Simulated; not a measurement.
Two isomers of C3H9NSi: A = `C/C(N)=C\[SiH3]`, B = `C/C=N\[SiH2]C`.

Gas-phase electronic energies from the program, PBE0-D4/def2-TZVP geometries. CCSD(T)/CBS adds triple-zeta CCSD(T) − MP2 to the extrapolated MP2 energy (def2 sets, frozen cores). Double bonds are as drawn, so ΔE can hold a change between cis and trans. Functionals use def2-TZVPP. B3LYP here is the variant with VWN-RPA as its local correlation; programs differ in this. Each species was taken in one conformer, which may not be the lowest.

(1) Which is lower in electronic energy at CCSD(T)/CBS, and by how much? (Best estimate.)

(2) Give E(B) − E(A) in kJ/mol with B3LYP, MP2/def2-TZVPP, HF/def2-TZVPP, B3LYP-D4, PBE0-D4, B2PLYP, BLYP-D4. (An estimate is asked.)

(3) Does the order hold for the free energy at 298.15 K (harmonic terms from PBE0-D4)? (Best estimate.)

Largest T1 diagnostic: 0.012.

## Answers

(1) Computed: B, by 62.4 kJ/mol.

(2) Computed: B3LYP -64.9, MP2/def2-TZVPP -61.9, HF/def2-TZVPP -73.6, B3LYP-D4 -62.1, PBE0-D4 -53.3, B2PLYP -65.3, BLYP-D4 -62.9. None reverses the order clearly.

(3) Computed: Yes: G(B) − G(A) = -59.6 kJ/mol, for one conformer each. Modes under 60 cm⁻¹, often nearly free rotors, make the harmonic entropy too high.

Leaving LDA and LC-ωPBE aside and taking each functional with its dispersion term where it has one, the values, not all of them listed here, spread over 12.2 kJ/mol, from B2PLYP to PBE-D4. LDA lies +18.2 kJ/mol from PBE without D4. In def2-TZVPP, CCSD(T) changes the Hartree–Fock value by +9.9 kJ/mol (the triples alone add +1.7 kJ/mol) and MP2 changes it by +11.7 kJ/mol.

Wall-clock times of runs on species here (14 atoms): BLYP-D4/def2-TZVPP single point (2 runs), 2.6 to 3.8 s each; PBE0-D4/def2-TZVPP single point (2 runs), 3.6 to 4.7 s each; PBE0-D4/def2-TZVP relaxation (2 runs), 33 to 36 s each; PBE0-D4/def2-TZVP vibrational analysis (2 runs), 3.8 to 4.8 min each. They ran on 4 threads of Arm Neoverse V1 (where recorded). Some hosts were shared, and the program was a development build.
